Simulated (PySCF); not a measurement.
CH6GeO2Si

CH6GeO2Si is a germylene (divalent Ge1, bonded to 2 O), neutral, singlet. The structure, one conformer, was relaxed in the gas phase by PBE0-D3(BJ)/def2-SVP. No frequency run checks that it is a minimum.

SMILES: C[O][Ge][O][SiH3]

```xyz
11

Ge   -0.005    0.111   -2.283
O     1.166    0.075   -0.932
Si    1.870   -0.006    0.561
O    -1.552    0.026   -1.407
C    -1.856   -0.024   -0.044
H     1.367   -1.194    1.321
H     1.560    1.226    1.352
H     3.352   -0.126    0.422
H    -0.965    0.070    0.602
H    -2.552    0.792    0.215
H    -2.351   -0.979    0.201
```
(Å; atoms numbered from 1)

Shieldings: GIAO PBE0/pcSseg-2. Shifts are against computed references at the same level: C TMS (σ 184.1 ppm), H TMS (σ 31.24 ppm), Si TMS (σ 341.3 ppm). Core levels by delta-SCF with SCAN, pcX-2 on the ionised atom and pcseg-1 elsewhere, spin-free X2C (2p3/2 is the spin-free 2p value less a third of a first-order spin-orbit splitting); from the vacuum level, for chosen atoms.

Task: Give the NMR and core-level values of the distinct atoms.

Result: 
```json
{"atoms": "Ge1", "bonded to": "2 O", "σ (ppm)": "1327.4", "δ (ppm)": "-", "core level (eV)": "-"}
{"atoms": "O2", "bonded to": "1 Ge + 1 Si", "σ (ppm)": "174.3", "δ (ppm)": "-", "core level (eV)": "1s 537.22"}
{"atoms": "Si3", "bonded to": "1 O + 3 H", "σ (ppm)": "388.5", "δ (ppm)": "-47.2", "core level (eV)": "2p3/2 107.23"}
{"atoms": "O4", "bonded to": "1 C + 1 Ge", "σ (ppm)": "129.6", "δ (ppm)": "-", "core level (eV)": "1s 537.54"}
{"atoms": "C5", "bonded to": "1 O + 3 H", "σ (ppm)": "130.2", "δ (ppm)": "54.0", "core level (eV)": "1s 292.15"}
{"atoms": "H6 H7 H8", "bonded to": "1 Si", "σ (ppm)": "25.90", "δ (ppm)": "5.35", "core level (eV)": "-"}
{"atoms": "H9 H10 H11", "bonded to": "1 C", "σ (ppm)": "27.37", "δ (ppm)": "3.87", "core level (eV)": "-"}
```

Values are those of this one static structure, with the three H of a rotating XH3 group averaged; atoms that internal rotation interchanges would show their mean in an NMR spectrum.

Task: Which of O2, O4 holds its core electrons tightest, and by how much against the loosest?

Result: O4 (bonded to 1 C + 1 Ge), by 0.33 eV over O2 (bonded to 1 Ge + 1 Si).

Task: By CAM-B3LYP/def2-SVPD (TDDFT singlets, Tamm-Dancoff triplets, ionisation by delta-SCF), where does absorption start, and what does vertical ionisation take?

Result: The lowest singlet lies at 5.14 eV (f 0.039), the strongest of the first 6 at 7.21 eV (f 0.139), the lowest triplet at 3.71 eV; vertical ionisation takes 10.12 eV.

Shieldings and excitations lack spin-orbit coupling, which matters at and next to atoms heavier than Zn.

Cost: 3 timed runs behind this (inputs of 11 atoms) took 26 s to 2.5 min of wall time each, on one thread of Intel Xeon Platinum 8488C. Among them: PBE0/pcSseg-2 NMR shielding, 62 s; TDDFT CAM-B3LYP/def2-SVPD, 2.5 min. This isn't a like-for-like benchmark. The hosts were shared with other jobs, which can slow a run.
